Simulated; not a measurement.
The numbers below are computed, except where a source is named.
Valence configurations of Md (all share [Rn]). Code: a radial shooting solver on a logarithmic mesh with Libxc functionals. Model: Dirac Kohn-Sham, BLYP, spin-unpolarised, spherical densities, finite nucleus; open shells fill j = l - 1/2 first; Fermi nuclear charge, rms radius 5.89 fm (estimated from 0.836 A^(1/3) + 0.57 fm). Energies are relative to 5f13 7s2; eigenvalues in eV.

| valence | E (eV) | e(5f5/2) | e(5f7/2) | e(6d3/2) | e(7p1/2) | e(7s1/2) |
|---|---|---|---|---|---|---|
| 5f13 7s2 | 0.000 | -6.181 | -4.045 | - | - | -4.022 |
| 5f13.5 7s1.5 | 0.476 | -3.737 | -1.657 | - | - | -3.534 |
| 5f13 6d0.5 7s1.5 | 1.735 | -6.132 | -3.997 | -0.615 | - | -4.091 |
| 5f12.5 7s2 7p0.5 | 2.115 | -9.584 | -7.391 | - | -1.741 | -4.944 |
| 5f12.5 6d0.5 7s1.5 7p0.5 | 3.720 | -9.180 | -6.989 | -1.591 | -1.701 | -4.835 |
| 5f13 7s0.5 7p1.5 | 4.488 | -8.161 | -6.021 | - | -2.049 | -5.208 |
| 5f13 7p2 | 6.092 | -8.745 | -6.604 | - | -2.281 | - |
| 5f11.5 7s2 7p1.5 | 10.744 | -16.675 | -14.368 | - | -2.686 | -6.607 |
| 5f11 7s2 7p2 | 17.373 | -20.338 | -17.975 | - | -3.130 | -7.382 |

NIST lists [Rn] 5f13 7s2 as the ground configuration; this level of theory agrees among the configurations tried. The energies are those of spherical spin-averaged densities, not of single terms. No valid solution was reached for [Rn] 5f14 7s1.

Run times: 10 timed runs behind this (1 unconverged or failed) lasted 0.23 to 1.1 s of wall time each (median 0.24 s), on one thread (processor not recorded).
